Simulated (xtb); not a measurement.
I$_{3}$Sn, doublet, geometry from GFN2-xTB (such geometries of metal compounds can be far from the true shape) (the spin is typed, not shown lowest).

Input for xtb:
```
$ xtb mol.xyz --gfn 1 --uhf 1 --ohess --json

# file mol.xyz
4

Sn     0.19653030     0.57148953     0.38176177
I      2.43186578    -0.56487896    -0.82720222
I     -0.99716560    -1.30886706     2.05179207
I     -1.62010612     1.33460495    -1.58474247
```

Question: What is the computed total energy at the end of the optimisation (xtb with GFN1-xTB)?

Answer: -393.6359 eV

Question: Estimate the harmonic frequencies (imaginary ones negative) that GFN1-xTB returns for this input.

Answer: 48, 48, 56, 185, 247, 247 cm⁻¹

Question: What zero-point energy does GFN1-xTB give?

Answer: 1.2 kcal/mol
